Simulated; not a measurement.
CH₆FGeNSi, SMILES `N[Si]1(F)[CH2][GeH2]1`, 11 atoms. Total charge 0; spin multiplicity 1. Correlated methods include outer-core shells of Ge, which these sets cover unevenly. Scalar relativity is left out up to krypton. All runs use 4 threads of an Arm Neoverse V1 on a shared host. Correlated methods freeze the cores.

Task: How many basis functions does each run have, and how long does it take? RKS r2SCANh-D4/def2-TZVPP energy; RKS PBE0-D4/def2-TZVP relaxation (10 steps); direct RPA on PBE orbitals/def2-TZVPP energy; RKS PBE0-D4/def2-TZVP frequencies; RKS CAM-B3LYP-D4/def2-TZVPP energy; RHF-MP2/def2-QZVPP energy; RHF-CCSD(T)/def2-TZVPP energy; RKS ωB97M-V/def2-QZVPP energy; RKS PBE0-D4/def2-SVP energy; RKS PBE0-D4/def2-TZVPP energy; RKS B2PLYP (frozen core)/def2-TZVPP energy; RKS PBE0-D4/def2-QZVPP energy. (Best estimate.)

Result: the program gave: Other jobs shared the machine, so times are rough.

| level | job | functions | wall time | peak host memory (GiB) |
| --- | --- | --- | --- | --- |
| RKS PBE0-D4/def2-SVP | energy | 122 | 1.8 s | 0.51 |
| RKS PBE0-D4/def2-TZVPP | energy | 267 | 4.6 s | 0.82 |
| RKS CAM-B3LYP-D4/def2-TZVPP | energy | 267 | 6 s | 0.93 |
| RKS r2SCANh-D4/def2-TZVPP | energy | 267 | 8 s | 0.84 |
| RKS B2PLYP (frozen core)/def2-TZVPP | energy | 267 | 8 s | 0.78 |
| direct RPA on PBE orbitals/def2-TZVPP | energy | 267 | 9.5 s | 0.75 |
| RKS PBE0-D4/def2-QZVPP | energy | 510 | 14 s | 2.3 |
| RKS ωB97M-V/def2-QZVPP | energy | 510 | 30 s | 2.7 |
| RHF-MP2/def2-QZVPP | energy | 510 | 35 s | 3.5 |
| RKS PBE0-D4/def2-TZVP | relaxation (10 steps) | 214 | 54 s | 0.67 |
| RKS PBE0-D4/def2-TZVP | frequencies | 214 | 3.7 min | 0.67 |
| RHF-CCSD(T)/def2-TZVPP | energy | 267 | 6 min | 6.8 |
